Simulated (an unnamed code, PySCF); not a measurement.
Dimer: CH2O (SMILES C=O) (first 4 atoms) with GeH4 (SMILES [GeH4]); geometry from B3LYP-D3(BJ)/def2-TZVP, rigid monomers moved along the line of their centres of mass till O2···Ge5 is 3.74 Å.
(charge 0, multiplicity 1):
```json
[
 {"atom": "C", "x (Å)": "0.3917", "y (Å)": "-0.2763", "z (Å)": "-0.1906"},
 {"atom": "O", "x (Å)": "0.8273", "y (Å)": "0.5195", "z (Å)": "0.5945"},
 {"atom": "H", "x (Å)": "-0.2521", "y (Å)": "-1.1179", "z (Å)": "0.1281"},
 {"atom": "H", "x (Å)": "0.6116", "y (Å)": "-0.2092", "z (Å)": "-1.2728"},
 {"atom": "Ge", "x (Å)": "-0.2531", "y (Å)": "-0.2522", "z (Å)": "4.0946"},
 {"atom": "H", "x (Å)": "-0.8194", "y (Å)": "-1.2271", "z (Å)": "3.0486"},
 {"atom": "H", "x (Å)": "-0.7397", "y (Å)": "1.1715", "z (Å)": "3.8017"},
 {"atom": "H", "x (Å)": "1.2786", "y (Å)": "-0.3124", "z (Å)": "4.0911"},
 {"atom": "H", "x (Å)": "-0.7708", "y (Å)": "-0.6868", "z (Å)": "5.4790"}
]
```

Quantity: the interaction energy.

Monomers are frozen at their geometry in the pair; levels with a basis set take the counterpoise correction.

Frozen-core correlation. Filled d and f shells under p-block atoms count as core. CBS: X⁻³ extrapolation of the correlation energy, Hartree–Fock from the larger set.

The values were computed with the unnamed code (Gaussian basis) for Hartree–Fock, density functionals and correlated methods; PySCF for the dispersion terms. Each number belongs to the level named beside it.

Costs are ratios of core time to PBE/def2-TZVPPD (roughly 12 s), for whole runs (searches for the state included, and forces where a run took them) on one shared machine, so rough; each difference counts from -1.38 kcal/mol (MP2/CBS(aug-cc-pVDZ, aug-cc-pVTZ) + ΔCCSD(T)/aug-cc-pVDZ, a level with limits of its own).

```json
[
 {"level": "PBE/def2-TZVPPD", "basis functions": "233", "cost": "×1"},
 {"level": "PBE-D3(BJ)/def2-TZVPPD", "basis functions": "233", "cost": "×1"},
 {"level": "MP2/aug-cc-pVTZ", "basis functions": "289", "cost": "×1"},
 {"level": "B3LYP/def2-TZVPPD", "basis functions": "233", "cost": "×1"},
 {"level": "B3LYP-D3(BJ)/def2-TZVPPD", "basis functions": "233", "cost": "×1"},
 {"level": "PBE0/def2-TZVPPD", "basis functions": "233", "cost": "×1"},
 {"level": "PBE0-D3(BJ)/def2-TZVPPD", "basis functions": "233", "cost": "×1"},
 {"level": "r2SCAN/def2-TZVPPD", "basis functions": "233", "cost": "×2"},
 {"level": "r2SCAN-D3(BJ)/def2-TZVPPD", "basis functions": "233", "cost": "×2"},
 {"level": "wB97X-V/def2-TZVPPD", "basis functions": "233", "cost": "×3"},
 {"level": "wB97M-V/def2-TZVPPD", "basis functions": "233", "cost": "×4"},
 {"level": "CCSD(T)/aug-cc-pVDZ", "basis functions": "136", "cost": "×4"}
]
```

Each difference (kcal/mol): PBE/def2-TZVPPD 0.56; PBE-D3(BJ)/def2-TZVPPD -0.09; MP2/aug-cc-pVTZ 0.06; B3LYP/def2-TZVPPD 1.03; B3LYP-D3(BJ)/def2-TZVPPD -0.01; PBE0/def2-TZVPPD 0.61; PBE0-D3(BJ)/def2-TZVPPD -0.06; r2SCAN/def2-TZVPPD 0.39; r2SCAN-D3(BJ)/def2-TZVPPD 0.09; wB97X-V/def2-TZVPPD -0.01; wB97M-V/def2-TZVPPD 0.04; CCSD(T)/aug-cc-pVDZ 0.10.

The unnamed code is a first-principles code.
